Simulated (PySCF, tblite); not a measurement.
Isomers of C6H9O2 (doublet state). Method: GFN2-xTB as coded in tblite; computed harmonic values from a numerical Hessian at the method's own geometry, unscaled. This tight-binding method is rough: wavenumbers can miss measured ones by several per cent, in bad cases by 10 to 20. One conformer each. Open shells enter through the occupations alone, without spin polarisation, and single modes of such species can be off by tens of per cent.

Electronic energies: B3LYP/pcH-1 single points on the GFN2-xTB geometries (PySCF, gas phase).

| SMILES | electronic energy, lowest = 0 (kcal/mol) |
| --- | --- |
| CC1(C)CC(=O)[CH]O1 | 0.0 |
| [CH2]C(=C=O)OC(C)C | 37.0 |
| COC1=CO[CH]CC1 | 39.1 |
| C=[C]C(=O)OCCC | 30.4 |

Question: How do GFN2-xTB zero-point energies change the relative energies?

Answer: 
| SMILES | ZPE (kcal/mol) | of it from modes above 1550 cm⁻¹ | electronic (kcal/mol) | with ZPE, lowest = 0 (kcal/mol) | lowest mode (cm⁻¹) | rings |
| --- | --- | --- | --- | --- | --- | --- |
| CC1(C)CC(=O)[CH]O1 | 86.3 | 41.6 | 0.0 | 0.0 | 43 | 1 |
| C=[C]C(=O)OCCC | 84.1 | 43.6 | 30.4 | 28.1 | 44 | 0 |
| [CH2]C(=C=O)OC(C)C | 83.8 | 42.3 | 37.0 | 34.5 | 51 | 0 |
| COC1=CO[CH]CC1 | 85.8 | 40.8 | 39.1 | 38.5 | 82 | 1 |

The zero-point energies span 2.5 kcal/mol, from `[CH2]C(=C=O)OC(C)C` to `CC1(C)CC(=O)[CH]O1`. The order is unchanged.

Question: And how do the electronic energies of GFN2-xTB itself compare?

Answer: `CC1(C)CC(=O)[CH]O1` 0.0; `C=[C]C(=O)OCCC` 41.5; `[CH2]C(=C=O)OC(C)C` 41.8; `COC1=CO[CH]CC1` 26.3 kcal/mol, lowest = 0. Against the energies above, taken from the same isomer `CC1(C)CC(=O)[CH]O1`, the largest difference is 12.8 kcal/mol.

Question: What do entropy and thermal enthalpy add at 298.15 K and 1 bar (rigid rotor, harmonic oscillator, one conformer each)?

Answer: 
| SMILES | point group | symmetry number | S (cal/(mol K)) | H − H(0) (kcal/mol) | ZPE + H − H(0) − TS (kcal/mol) |
| --- | --- | --- | --- | --- | --- |
| CC1(C)CC(=O)[CH]O1 | Cs | 1 | 89.1 | 5.70 | 65.4 |
| C=[C]C(=O)OCCC | C1 | 1 | 100.1 | 6.79 | 61.0 |
| [CH2]C(=C=O)OC(C)C | C1 | 1 | 99.1 | 6.94 | 61.2 |
| COC1=CO[CH]CC1 | C1 | 1 | 88.8 | 5.73 | 65.0 |

S holds R ln(2S + 1) for the spin.

Wall time of the runs with 17 atoms in the input: PySCF (4 runs), 76 s to 2.6 min each. They ran on one thread of AMD EPYC or Arm Neoverse V2. The times give a sense of scale. The hosts were shared with other jobs, which can slow a run.
